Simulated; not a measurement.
The americium ion Am90+, 5 electrons, occupied as [He] 2s2 2p1 (the NIST ground configuration).

All-electron calculation, scalar-relativistic Kohn-Sham, r2SCAN, spin-polarised, spherical densities, finite nucleus; open shells are filled with parallel spins first (spin-orbit coupling, left out, can overturn this in heavy ions); meta-GGA in the generalised Kohn-Sham scheme; Fermi nuclear charge, rms radius 5.9048 fm. Program: a radial shooting solver on a logarithmic mesh with Libxc functionals.

Energy parts (hartree):
| part | energy |
|---|---|
| total | -14127.6997 |
| kinetic | 18852.3734 |
| electron-nucleus | -33244.4886 |
| Hartree | 376.1527 |
| exchange-correlation | -111.7371 |

Orbitals (lengths in bohr, moments of r in powers of bohr):
[
 {"orbital": "1s up", "occ.": "1", "eigenvalue (hartree)": "-5065.934", "<r>": "0.01297", "<r^4>": "1.624e-07", "<r^2>": "0.0002374"},
 {"orbital": "1s down", "occ.": "1", "eigenvalue (hartree)": "-5064.440", "<r>": "0.01297", "<r^4>": "1.621e-07", "<r^2>": "0.0002372"},
 {"orbital": "2s up", "occ.": "1", "eigenvalue (hartree)": "-1271.922", "<r>": "0.05294", "<r^4>": "0.00001922", "<r^2>": "0.003332"},
 {"orbital": "2s down", "occ.": "1", "eigenvalue (hartree)": "-1269.184", "<r>": "0.05299", "<r^4>": "0.00001929", "<r^2>": "0.003338"},
 {"orbital": "2p up", "occ.": "1", "eigenvalue (hartree)": "-1119.995", "<r>": "0.04918", "<r^4>": "0.00001700", "<r^2>": "0.002949"},
 {"orbital": "2p down", "occ.": "0", "eigenvalue (hartree)": "-1116.952", "<r>": "0.04924", "<r^4>": "0.00001710", "<r^2>": "0.002957"}
]

The highest occupied level is 2p up at -30477 eV. The density falls to 0.001 e/bohr^3 at r = 0.23 bohr.

The run behind this took 0.06 s of wall time on one thread (processor not recorded).
